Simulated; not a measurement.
Species: Lr II. Configuration: [Hg] 5f14 6p5.75 7s2 6f0.25 (fractional occupations, a model configuration). All-electron calculation, Dirac Kohn-Sham, PBE, spin-unpolarised, spherical densities, finite nucleus; open shells fill j = l - 1/2 first; Fermi nuclear charge, rms radius 5.95 fm (estimated from 0.836 A^(1/3) + 0.57 fm). Program: a radial shooting solver on a logarithmic mesh with Libxc functionals.

Radial electron density D(r) = 4 pi r^2 rho(r):

r (bohr),D(r) (e/bohr)
0.0004884,18.22
0.0006945,28.33
0.0009955,43.36
0.001416,63.75
0.002013,90.09
0.002885,121.4
0.004102,150.8
0.005833,169.9
0.00836,169.9
0.01189,154.7
0.0169,149.4
0.02423,177.1
0.03445,204.7
0.04938,182.1
0.07021,172.3
0.09983,204.4
0.1431,155.8
0.2035,143.8
0.2893,137.3
0.4147,64.48
0.5896,56.62
0.8384,38.09
1.202,18.68
1.709,6.912
2.43,2.031
3.482,0.7377
4.952,0.1560
7.041,0.02676
10.09,0.02784
14.35,0.01415
20.4,0.001573

D(r) has 6 maxima, at r = 0.00696, 0.0356, 0.101, 0.243, 0.549, 10.2 bohr, and minima at 0.0154, 0.0623, 0.175, 0.502, 7.75 bohr, inside which lie 2.16, 10.72, 30.23, 64.17, 101.80 electrons.

Time and hardware: the calculation behind this took 0.23 s (wall time) on one thread (processor not recorded).
